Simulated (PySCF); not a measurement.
## Computed properties of B(F)3(HOMe) (CH₄BF₃O), SMILES CO.FB(F)F (of its parts, which are bonded in the computed structure), neutral, multiplicity 1

B(F)3(HOMe) (CH4BF3O), SMILES CO.FB(F)F (of its parts, which are bonded in the computed structure), neutral, multiplicity 1. Geometry: r2SCAN-D4/def2-SVP. The structure was generated by enumeration; whether it is a known compound was not checked. Other conformers were not sampled. All values are computed for the isolated molecule unless a solvent is named; none is compared with measurement here.

**Structure.** All 24 harmonic modes at r2SCAN-D4/def2-SVP (PySCF) are real, so it is a minimum.

**Vibrations.** The strongest infrared lines (harmonic, unscaled, degenerate partners summed) lie at 1301 cm⁻¹ (359 km/mol, B 76 %, F 22 %), 625 cm⁻¹ (289 km/mol, B 47 %, F 36 %, H 14 %), 1377 cm⁻¹ (283 km/mol, B 43 %, H 37 %, F 11 %). The softest mode is at 57 cm⁻¹ and the zero-point energy is 42.0 kcal/mol.

**Electronic structure.** M06-2X/def2-TZVP (PySCF) places the frontier levels at -12.08 and 0.64 eV, a gap of 12.72 eV, and gives a dipole moment of 5.23 D and a mean polarisability of 32.5 bohr³. PBE/def2-TZVP (PySCF) at the same geometry gives -8.46 and -0.89 eV, so its gap is 5.15 eV narrower. An orbital gap is neither the optical nor the fundamental gap.

**Excitations.** TDA-M06-2X/def2-SVPD (PySCF) has S1 at 8.70 eV (142 nm, f = 0.001, dark); the most intense of the 10 singlets computed lies at 11.19 eV (f = 0.14). T1 (TDA) is at 8.38 eV, 0.32 eV under S1. TDA-PBE/def2-SVPD (PySCF) puts S1 at 7.48 eV. No vertical singlet excitation falls in the visible range (under 3.1 eV).

**NMR.** GIAO shifts at KT2/pcSseg-1 (PySCF) (non-relativistic, atoms alike by connectivity averaged): ¹³C at 57.1 ppm against TMS; ¹H from 2.0 to 4.1 ppm against TMS; ¹⁹F at -202.6 ppm against CFCl3; ¹¹B at -9.4 ppm against BF3.
